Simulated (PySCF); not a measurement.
## Simulated absorption spectrum

Species: Mo(C5H4Me)2H2, C12H16Mo (singlet state).
Bonds: Mo1–C2, Mo1–C4, Mo1–C5, Mo1–C6, Mo1–C7, Mo1–C15, Mo1–C17, Mo1–C18, Mo1–C19, Mo1–C20, C2–C3, C2–C4, C2–C7, C4–C5, C5–C6, C6–C7, C15–C16, C15–C17, C15–C20, C17–C18, C18–C19, C19–C20. Hydrogens: H28, H29 on Mo1; H8, H9, H10 on C3; H11 on C4; H12 on C5; H13 on C6; H14 on C7; H21, H22, H23 on C16; H24 on C17; H25 on C18; H26 on C19; H27 on C20.

Computed, not measured: PySCF 2.14.0, density-fitted response routines, TDDFT PBE0/def2-SVPD, vertical, gas phase, core orbitals frozen in the response, def2 core potentials past Kr. Geometry: PBE0-D3(BJ)/def2-SVP; no solvent, vibrations or thermal averaging. Spin–orbit coupling is left out.

Broadening: Gaussians 0.3 eV wide at half height, area fixed by f = 4.319×10⁻⁹ ∫ε dν̃. The width is an assumption, not a result. The curve ends short of the highest state used, and states not computed would add to its high-energy end.

| E (eV) | ε (L mol⁻¹ cm⁻¹) |
| --- | --- |
| 2.97 | 0 |
| 3.04 | 1 |
| 3.12 | 4 |
| 3.19 | 11 |
| 3.27 | 28 |
| 3.35 | 48 |
| 3.42 | 60 |
| 3.50 | 69 |
| 3.57 | 83 |
| 3.65 | 109 |
| 3.73 | 129 |
| 3.80 | 152 |
| 3.88 | 263 |
| 3.95 | 487 |
| 4.03 | 797 |
| 4.10 | 914 |
| 4.18 | 744 |
| 4.26 | 409 |
| 4.33 | 175 |
| 4.41 | 47 |
| 4.48 | 13 |
| 4.56 | 23 |
| 4.64 | 139 |
| 4.71 | 545 |

Question: Locate the maxima and give the states behind the curve.

Answer: 303 nm (4.10 eV), ε about 910, made up of S4 (100%) (ε in L mol⁻¹ cm⁻¹; maxima over ε = 5, shares over 10%). At its high-energy end, 4.71 eV, the curve is still rising (ε about 540, from S7). The states used: S1 3.42 eV (f 0.0006); S2 3.72 eV (f 0.0012); S3 3.90 eV (f 0.0001); S4 4.10 eV (f 0.010); S5 4.70 eV (f 0.0000); S6 4.74 eV (f 0.0001); S7 5.00 eV (f 0.079); S8 5.13 eV (f 0.0009); S9 5.30 eV (f 0.0085); S10 5.31 eV (f 0.0047).

Question: Does any computed singlet lie in the visible range?

Answer: No computed singlet lies in the visible range (380 to 750 nm); the lowest, at 363 nm, stands 0.15 eV above its violet end (3.26 eV); a Tamm–Dancoff triplet lies at 414 nm, without intensity as long as spin–orbit coupling is left out.

Question: What would ε be at 4.10 eV, the highest of these maxima, with half the width (0.15 eV)?

Answer: About 1820 L mol⁻¹ cm⁻¹ against 914, a factor of about 1.99; a lone state at its own centre would give exactly 2.

Question: On this curve, what absorbance would a 10⁻⁵ mol/L sample give at 405 nm over a 1 cm path?

Answer: 405 nm is 3.061 eV, where ε is about 1.1 L mol⁻¹ cm⁻¹, so A = ε c l ≈ 1.1e-05 (Beer–Lambert, with the gas-phase spectrum and the assumed width).

Time and hardware: the TDDFT PBE0/def2-SVPD run behind this (29 atoms in its input) took 1.8 min of wall time on 2 threads of AMD EPYC 9R45, with a peak memory of 3.3 GiB. The host was shared with other jobs.
